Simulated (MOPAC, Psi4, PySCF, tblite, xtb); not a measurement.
Dimer C2H4 ··· CHF3 (SMILES C=C and FC(F)F) at R = 3.23 Å between the centres of mass, closest contact 2.98 Å (a higher rigid-body minimum at GFN2-xTB). Geometry in Å and degrees:

```
C
C 1 1.3246
H 2 1.0833 1 121.73
H 1 1.0833 2 121.73 3 180.00
H 2 1.0833 3 116.54 1 180.00
H 1 1.0833 4 116.54 2 -180.00
F 4 2.9809 1 96.54 6 -101.52
C 7 1.3402 4 113.81 1 -8.41
F 8 1.3400 7 108.49 4 50.04
F 8 1.3401 9 108.47 7 117.72
H 8 1.0901 9 110.45 10 121.15
```

GFN2-xTB (tblite); SAPT0/jun-cc-pVDZ, frozen core (Psi4); PBE/def2-TZVP, counterpoise-corrected (Psi4); PBE-D3(BJ)/def2-TZVP, counterpoise-corrected (Psi4); HF/aug-cc-pVDZ, counterpoise-corrected (Psi4); MP2/aug-cc-pVDZ = DF-MP2/aug-cc-pVDZ, frozen core, counterpoise-corrected run with Psi4; SCS-MP2/aug-cc-pVDZ = DF-SCS-MP2/aug-cc-pVDZ, frozen core, counterpoise-corrected run with Psi4; PM6, restricted, heats of formation (MOPAC); AM1, restricted, heats of formation (MOPAC); GFN1-xTB (xtb); RKS-B3LYP/6-31G* = restricted B3LYP/6-31G*, spherical d, no counterpoise correction in PySCF; RHF/LANL2DZ = restricted Hartree-Fock/LANL2DZ, no counterpoise correction run with PySCF; RKS-M06-2X/6-31G* = restricted M06-2X/6-31G*, spherical d, no counterpoise correction (PySCF 2.14.0); RKS-B3LYP/3-21G = restricted B3LYP/3-21G, no counterpoise correction (PySCF).

Q: What interaction energy does each level give?

A: 
```json
[
 {"method": "RKS-M06-2X/6-31G*", "E_int / kJ/mol": "-7.81"},
 {"method": "RKS-B3LYP/3-21G", "E_int / kJ/mol": "-5.85"},
 {"method": "GFN2-xTB", "E_int / kJ/mol": "-5.75"},
 {"method": "GFN1-xTB", "E_int / kJ/mol": "-2.82"},
 {"method": "RKS-B3LYP/6-31G*", "E_int / kJ/mol": "-2.61"},
 {"method": "PBE-D3(BJ)/def2-TZVP", "E_int / kJ/mol": "-0.62"},
 {"method": "PM6", "E_int / kJ/mol": "0.23"},
 {"method": "MP2/aug-cc-pVDZ", "E_int / kJ/mol": "0.48"},
 {"method": "SCS-MP2/aug-cc-pVDZ", "E_int / kJ/mol": "2.31"},
 {"method": "SAPT0/jun-cc-pVDZ", "E_int / kJ/mol": "2.53"},
 {"method": "PBE/def2-TZVP", "E_int / kJ/mol": "3.86"},
 {"method": "RHF/LANL2DZ", "E_int / kJ/mol": "6.37"},
 {"method": "AM1", "E_int / kJ/mol": "7.57"},
 {"method": "HF/aug-cc-pVDZ", "E_int / kJ/mol": "8.94"}
]
```
